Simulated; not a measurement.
Species: Bh. Configuration: [Rn] 5f14 6d5 7s2. All-electron calculation, scalar-relativistic Kohn-Sham, PBEsol, spin-polarised, spherical densities, finite nucleus; open shells are filled with parallel spins first (spin-orbit coupling, left out, can overturn this in heavy ions); Fermi nuclear charge, rms radius 5.97 fm (estimated from 0.836 A^(1/3) + 0.57 fm); hard spherical wall at 7 bohr. Program: a radial shooting solver on a logarithmic mesh with Libxc functionals.

Radial electron density D(r) = 4 pi r^2 rho(r):

```
   r/bohr * D(r) (the largest magnitude, 221, reaches the edge; | marks zero)
0.0004703 |    *
0.0005475 |      *
0.0006374 |       *
0.0007421 |        *
0.0008639 |          *
 0.001006 |            *
 0.001171 |              *
 0.001363 |                 *
 0.001599 |                   *
 0.001862 |                      *
 0.002168 |                         *
 0.002524 |                            *
 0.002938 |                               *
  0.00342 |                                  *
 0.003982 |                                     *
 0.004635 |                                       *
 0.005396 |                                        *
 0.006282 |                                        *
 0.007313 |                                       *
 0.008514 |                                      *
 0.009911 |                                    *
  0.01154 |                                  *
  0.01343 |                                  *
  0.01564 |                                   *
  0.01835 |                                      *
  0.02136 |                                           *
  0.02487 |                                                *
  0.02895 |                                                    *
  0.03371 |                                                      *
  0.03924 |                                                    *
  0.04568 |                                                *
  0.05318 |                                            *
  0.06191 |                                           *
  0.07207 |                                              *
   0.0839 |                                                   *
  0.09768 |                                                     *
   0.1137 |                                                  *
   0.1324 |                                          *
   0.1541 |                                    *
   0.1794 |                                    *
   0.2105 |                                        *
   0.2451 |                                        *
   0.2853 |                                 *
   0.3322 |                       *
   0.3867 |                 *
   0.4502 |               *
   0.5241 |               *
   0.6101 |              *
   0.7103 |            *
   0.8269 |         *
   0.9626 |      *
    1.121 |    *
    1.305 |   *
    1.519 |  *
    1.768 | *
    2.058 |*
    2.416 |*
    2.812 |*
    3.274 *
    3.811 *
    4.437 *
    5.165 *
    6.013 *
```

D(r) has 5 maxima, at r = 0.00604, 0.0334, 0.0969, 0.228, 0.528 bohr, and minima at 0.0133, 0.0595, 0.166, 0.447 bohr, inside which lie 1.79, 10.59, 30.25, 62.99 electrons.

Cost: the calculation behind this took 0.48 s (wall time) on one thread (processor not recorded).
